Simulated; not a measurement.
Initial-state core-level shifts of neutral radium when its valence configuration changes from [Rn] 7s2. Calculated with a radial shooting solver on a logarithmic mesh with Libxc functionals: scalar-relativistic Kohn-Sham, PBE, spin-polarised, spherical densities, point nucleus; open shells are filled with parallel spins first (spin-orbit coupling, left out, can overturn this in heavy ions). Shifts are changes of the shell-averaged eigenvalues in eV (positive: less bound).

| valence | 2p | 4p | 4d | 5d |
|---|---|---|---|---|
| 6d1 7s1 | +0.610 | +0.605 | +0.606 | +0.619 |
| 6d0.5 7s1.5 | +0.288 | +0.286 | +0.286 | +0.293 |
| 7s1.5 7p0.5 | -0.679 | -0.680 | -0.680 | -0.675 |
| 5f1 7s1 | -3.034 | -3.018 | -3.017 | -3.002 |
| 7s1 7p1 | -1.254 | -1.257 | -1.257 | -1.248 |
| 7p2 | -2.545 | -2.551 | -2.550 | -2.527 |
| 6d0.5 7s1 7p0.5 | -0.293 | -0.298 | -0.298 | -0.288 |
| 5f2 | -3.150 | -3.069 | -3.066 | -3.046 |

Time and hardware: 9 timed runs behind this needed 0.47 to 1.1 s of wall time each (median 0.49 s), on one thread of Arm Neoverse N1. The hosts were shared with other jobs, which can slow a run.
